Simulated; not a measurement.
Start from `CCC[SiH2]S` and change one atom or group to get `CCC[SiH2]O`.

PBE0-D4/def2-TZVP geometries, multiplicity 1. Each molecule was computed in one conformer, which needn't be the lowest.

```csv
property,`CCC[SiH2]S`
HOMO–LUMO gap (PBE/def2-TZVPP) / eV,5.57
HOMO energy (ωB97M-V/def2-TZVPP) / eV,-9.47
HOMO–LUMO gap (B3LYP/def2-TZVPP) / eV,7.14
LUMO energy (B3LYP/def2-TZVPP) / eV,0.11
size of the dipole moment (PBE/def2-TZVPP) / D,1.74
HOMO energy (PBE/def2-TZVPP) / eV,-6.06
```

Q: Give the same properties after the change, and the shifts. (Estimate.)

A: The calculation gave: 
| property | `CCC[SiH2]O` | shift |
| --- | --- | --- |
| HOMO–LUMO gap (PBE/def2-TZVPP) / eV | 5.98 | 0.41 |
| HOMO energy (ωB97M-V/def2-TZVPP) / eV | -10.24 | -0.77 |
| HOMO–LUMO gap (B3LYP/def2-TZVPP) / eV | 7.72 | 0.58 |
| LUMO energy (B3LYP/def2-TZVPP) / eV | -0.07 | -0.18 |
| size of the dipole moment (PBE/def2-TZVPP) / D | 1.68 | -0.06 |
| HOMO energy (PBE/def2-TZVPP) / eV | -6.62 | -0.56 |

With PBE0 the HOMO falls by 0.70 eV and the LUMO falls by 0.16 eV, so the gap widens by about 0.54 eV. PBE moves the HOMO by -0.56 eV and ωB97M-V by -0.77 eV. Dipoles are sizes alone; their direction can turn.

B3LYP here is the variant with VWN-RPA as its local correlation; programs differ in this.

Positive LUMOs are unbound, so they and the gaps depend on the basis.

Wall-clock times of runs on species here (15 atoms): PBE0-D4/def2-TZVPP single point (2 runs), 2 to 3.5 s each on 2 to 4 threads, plus one NVIDIA H100 GPU for one of the runs; PBE0-D4/def2-TZVP relaxation (2 runs), 12 to 35 s each on 2 to 4 threads, plus one NVIDIA H100 GPU for one of the runs. They ran on AMD EPYC 7B13 or AMD EPYC 7R13. The hosts and some GPUs were shared, so the times are rough. The program was a development build.
